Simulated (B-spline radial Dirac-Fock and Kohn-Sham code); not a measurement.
**Satellites and hypersatellites of the K lines of Rf**

System: the free rutherfordium atom, [Rn] 5f14 6d2 7s2 (predicted ground configuration).

Method: ΔSCF Dirac-Fock with Breit, self-energy and vacuum polarisation, finite nucleus, configuration average. Computed with a radial atomic solver. Each two-hole energy is an average over J within one jj subconfiguration, not an observable level; in light atoms, where LS coupling holds, the j-resolved values are not observed lines, and for a K spectator the Kα1 hypersatellite is nearly forbidden. The model has no electron correlation.

Lines without a spectator: Kα2 (K-L2) 126826.9 eV, Kα1 (K-L3) 133928.2 eV, Kβ3 (K-M2) 149068.4 eV, Kβ1 (K-M3) 150768.5 eV. Shifts in eV with one spectator hole (a dash: not computed, or left out as unreliable):

| spectator hole | Kα2 | Kα1 | Kβ3 | Kβ1 |
| --- | --- | --- | --- | --- |
| K (1s) | +1774.0 | +2078.3 | +2353.9 | +2428.0 |
| L2 (2p1/2) | +272.4 | +422.3 | – | +675.6 |
| L3 (2p3/2) | +118.0 | +161.2 | +351.9 | – |
| M2 (3p1/2) | – | +76.3 | +118.3 | +143.6 |
| M3 (3p3/2) | +21.66 | – | +69.5 | +76.2 |
| M4 (3d3/2) | +5.16 | +4.66 | – | – |
| M5 (3d5/2) | -1.34 | +5.77 | – | – |
